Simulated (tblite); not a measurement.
Compound: C₂H₈F₃NSi₂.
Numbering: `[NH2:1][SiH2:2][SiH2:3][C:4]([F:5])([F:6])[CH2:7][F:8]` (hydrogens: H9, H10 on N1; H11, H12 on Si2; H13, H14 on Si3; H15, H16 on C7)

Structure optimised with GFN2-xTB, isolated species.

(1) Give the optimised bond lengths and angles.

Answers

(1) 
```csv
bond,length (Å)
N1–Si2,1.726
Si2–Si3,2.309
Si3–C4,1.948
"C4–F5, C4–F6",1.374
C4–C7,1.519
C7–F8,1.374
"N1–H9, N1–H10",1.007
Si2–H11,1.464
Si2–H12,1.478
"Si3–H13, Si3–H14",1.469
"C7–H15, C7–H16",1.093
```

Bonds in one row agree within 0.01 Å and their mean is given. A selection of angles:
```csv
angle,degrees
N1–Si2–Si3,103.0
Si2–Si3–C4,108.6
Si3–C4–F5,109.9
Si3–C4–F6,110.7
Si3–C4–C7,114.2
F5–C4–F6,103.9
F5–C4–C7,109.3
F6–C4–C7,108.2
C4–C7–F8,109.5
H9–N1–Si2,119.7
H10–N1–Si2,118.8
```

Torsions: N1–Si2–Si3–C4 167° (antiperiplanar); Si2–Si3–C4–F5 -47° (synclinal); Si3–C4–C7–F8 -22° (synperiplanar). The mirror-image conformer, all signs reversed, is as good.

Of the pairs four or more bonds apart, Si2···F8 is among the closest relative to their van der Waals radii: 3.41 Å, 96 % of the sum of Bondi's values. N1 (silicon-bound nitrogen) is pyramidal (angles 119.7°, 118.8° and 109.2°, sum 347.7°, 0.24 Å off the plane of its three neighbours). Si3 (SiH2 silicon) is distorted tetrahedral (angles from 100.5° to 120.1°). Si2 (SiH2 silicon) is distorted tetrahedral (angles from 103.0° to 115.4°).

Point group: C1 (no symmetry element, even within 0.4 Å). Its GFN2-xTB frequencies are all real (lowest 24 cm⁻¹). One conformer, not necessarily the lowest (H–N1–Si2–Si3 -52° and 169°, N1–Si2–Si3–C4 167°, Si2–Si3–C4–F5 -47°, Si3–C4–C7–F8 -22°).

All values are computed, not measured.

Wall time of the runs with 16 atoms in the input: GFN2-xTB harmonic vibrations run, 0.53 s; GFN2-xTB geometry optimisation, 0.58 s. They ran on one thread of Arm Neoverse V2. The times give a sense of scale, and aren't a controlled comparison. The hosts were shared with other jobs.
